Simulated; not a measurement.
Species: P XI. Configuration: 1s1 2s2 2p1 3d1 (not the ground configuration).

All-electron calculation, scalar-relativistic Kohn-Sham, BLYP, spin-polarised, spherical densities, finite nucleus; open shells are filled with parallel spins first; Fermi nuclear charge, rms radius 3.1889 fm. Program: a radial shooting solver on a logarithmic mesh with Libxc functionals.

Energy parts (hartree):
| part | energy |
|---|---|
| total | -189.26023 |
| kinetic | 190.09451 |
| electron-nucleus | -398.83390 |
| Hartree | 29.29329 |
| exchange-correlation | -9.81414 |

Orbitals (lengths in bohr, moments of r in powers of bohr; r(max) is where P^2 peaks):
| orbital | occ. | eigenvalue (hartree) | <r^4> | <1/r> | r(max) |
|---|---|---|---|---|---|
| 1s up | 1 | -99.16906 | 0.0004642 | 15.01 | 0.06641 |
| 2s up | 1 | -19.43646 | 0.08058 | 3.437 | 0.3685 |
| 2s down | 1 | -18.97426 | 0.08407 | 3.406 | 0.3723 |
| 2p up | 1 | -18.46270 | 0.05371 | 3.416 | 0.2907 |
| 3d up | 1 | -6.65300 | 1.387 | 1.323 | 0.7552 |

The highest occupied level is 3d up at -181.04 eV. Spin moment in Bohr magnetons: 3. The spin density at the nucleus is 1168 e/bohr^3 (1s 1166, 2s 2). The density falls to 0.001 e/bohr^3 at r = 1.90 bohr. Summed over all electrons, <r^2> = 1.539 bohr^2, which gives a Langevin (diamagnetic) susceptibility term of -1.22 x 10^-6 cm^3/mol. The electron density at the nucleus is 1409 e/bohr^3 (large components only).

Empty levels of this run are not shown, since the potential may be unsettled where no density lies.

Time and hardware: the run behind this took 0.59 s on one thread (processor not recorded).
